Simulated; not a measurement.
Reactions of CH6ClNOSi (`N[SiH2]C(O)Cl`).

Gas-phase electronic energies from the program, PBE0-D4/def2-TZVP geometries. CCSD(T)/CBS adds triple-zeta CCSD(T) − MP2 to the extrapolated MP2 energy (def2 sets, frozen cores). This one scheme is used for every species, atoms too. For atomizations the MP2-based limit and the directly extrapolated one differ by several kJ/mol either way, and by 10 to 25 for some Ge, Se and Sn compounds, so smaller differences from it don't rank the levels. No spin–orbit coupling; open shells (•) take unrestricted orbitals. Spin–orbit coupling would lower the free atoms: a little for C, Cl, O, Si. Each species was taken in one conformer, which may not be the lowest.

Task: Order these by ΔE at CCSD(T)/CBS, lowest first. (Best estimate.)
A. `N[SiH2]C(O)Cl` + H₂ → `N[SiH2]CCl` + H₂O
B. `N[SiH2]C(O)Cl` → C• + Cl• + 6 H• + N• + O• + Si•
C. `N[SiH2]C(O)Cl` + H₂S → `OC(Cl)[SiH2]S` + NH₃
D. `N[SiH2]C(O)Cl` + H–F → `N[SiH2]C(O)F` + HCl
E. `N[SiH2]C(O)Cl` + HCl → `OC(Cl)[SiH2]Cl` + NH₃
F. `N[SiH2]C(O)Cl` + H₂ → `OC([SiH3])Cl` + NH₃
G. `N[SiH2]C(O)Cl` + H₂ → `N[SiH2]CO` + HCl

Result: A (-97.2 kJ/mol), G (-53.4 kJ/mol), E (-38.3 kJ/mol), C (-9.3 kJ/mol), D (+19.2 kJ/mol), F (+40.1 kJ/mol), B (+3771.6 kJ/mol).

Largest T1 diagnostic: 0.012, for `N[SiH2]C(O)F`.

Wall-clock times of runs on species here (2 to 11 atoms): PBE0-D4/def2-TZVP relaxation (13 runs), 0.15 to 36 s each; PBE0-D4/def2-TZVP vibrational analysis (12 runs), 0.15 s to 3.1 min each. They ran on 2 to 4 threads of various AMD EPYC, Arm Neoverse and Intel Xeon processors (where recorded). Some hosts were shared, so the times are rough. The program was a development build.
